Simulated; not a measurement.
The numbers below are computed, except where a source is named.
Species: Md+. Configuration: [Rn] 5f13 7d1 (not the ground configuration).

Code: a radial shooting solver on a logarithmic mesh with Libxc functionals. Model: non-relativistic Kohn-Sham, r2SCAN, spin-unpolarised, spherical densities, point nucleus; meta-GGA in the generalised Kohn-Sham scheme; relativity is left out, which matters for an element this heavy.

Energy parts (eV):
total: -871744.91
kinetic: 871585.02
electron-nucleus: -2068334.20
Hartree: 338846.75
exchange-correlation: -13842.49

Orbitals (lengths in bohr, moments of r in powers of bohr; r(max) is where P^2 peaks):
| orbital | occ. | eigenvalue (eV) | r(max) | <1/r> |
|---|---|---|---|---|
| 1s | 2 | -122060.5 | 0.009939 | 100.4 |
| 2s | 2 | -21610.21 | 0.05362 | 23.92 |
| 2p | 6 | -20967.55 | 0.04146 | 23.96 |
| 3s | 2 | -5625.258 | 0.1440 | 9.509 |
| 3p | 6 | -5305.037 | 0.1347 | 9.472 |
| 3d | 10 | -4707.340 | 0.1047 | 9.427 |
| 4s | 2 | -1494.983 | 0.3100 | 4.397 |
| 4p | 6 | -1341.419 | 0.3060 | 4.321 |
| 4d | 10 | -1054.256 | 0.2925 | 4.179 |
| 4f | 14 | -653.7409 | 0.2442 | 3.972 |
| 5s | 2 | -333.0492 | 0.6233 | 2.085 |
| 5p | 6 | -269.7942 | 0.6377 | 1.997 |
| 5d | 10 | -157.2776 | 0.6716 | 1.801 |
| 6s | 2 | -49.9533 | 1.352 | 0.8524 |
| 6p | 6 | -32.8624 | 1.482 | 0.7514 |
| 5f | 13 | -24.0338 | 0.7723 | 1.334 |
| 7d | 1 | -3.3106 | 7.325 | 0.1605 |

The highest occupied level is 7d at -3.311 eV. Summed over all electrons, <r^2> = 122.3 bohr^2, which gives a Langevin (diamagnetic) susceptibility term of -96.9 x 10^-6 cm^3/mol. The electron density at the nucleus is 7.459e+05 e/bohr^3.

The calculation behind this took 0.11 s (wall time) on one thread (processor not recorded).
